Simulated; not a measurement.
H5OSi2, charge +1, triplet, geometry from GFN2-xTB of the parent state (a state made from the parent by changing its charge; the spin is typed, not shown lowest); CAM-B3LYP/def2-SV(P).

Here is a job for the program.
Input:
```yaml
crystal:
  periodic: [false, false, false]
  atoms:
    - {symbol: Si, position_ang: [1.54379394, -0.43422342, 0.39501136]}
    - {symbol: O, position_ang: [-0.03710541, -0.09917460, 0.23599515]}
    - {symbol: Si, position_ang: [-1.43565834, 0.41521007, -0.39304454]}
    - {symbol: H, position_ang: [1.90743865, -1.40401670, -0.62842337]}
    - {symbol: H, position_ang: [2.27646043, 0.82369731, 0.36453240]}
    - {symbol: H, position_ang: [-1.24322432, 1.78997057, -0.85374532]}
    - {symbol: H, position_ang: [-1.76684789, -0.47438927, -1.50486579]}
    - {symbol: H, position_ang: [-2.39088219, 0.32432197, 0.70700531]}
basis:
  gaussian:
    orbitals: def2-SV_P_.json
hamiltonian:
  xc: cam_b3lyp
total_charge: 1
magnetization: {spin_polarized: false, initial_magnetization: 2}
```
The basis file holds def2-SV(P) in the JSON format of the Basis Set Exchange.

**Question.** Predict the main parts of the log of this run.

**Answer.** 
```
Functional definition: CAM-B3LYP
618 factors; integrals over basis functions are off by at most 4.6e-4 eV
294 factors; integrals over basis functions are off by at most 4.0e-6 eV
mean field evaluation 1: about -17854.3255 eV, gradient 7.4e1 eV
mean field evaluation 2: about -17854.3541 eV, gradient 7.4e1 eV
mean field evaluation 4: about -17863.0995 eV, gradient 2.7e1 eV
mean field evaluation 8: about -17865.4557 eV, gradient 2.1e0 eV
mean field evaluation 16: about -17865.4740 eV, gradient 9.3e-3 eV
mean field evaluation 32: about -17865.4740 eV, gradient 1.5e-5 eV
mean field evaluation 64: about -17858.4285 eV, gradient 7.3e0 eV
mean field -17865.47398261 eV, -656.5440592077 hartree, gradient 1.5e-5 eV, S^2 2.000000; 4 other end points of the search recorded, 0 dependent functions left out
reference -17865.47409660 eV, -656.5440633969 hartree; 21, 19 occupied and 39, 41 virtual orbitals, 618 factors
Total energy: -17865.47409660 eV, -656.5440633969 hartree
```
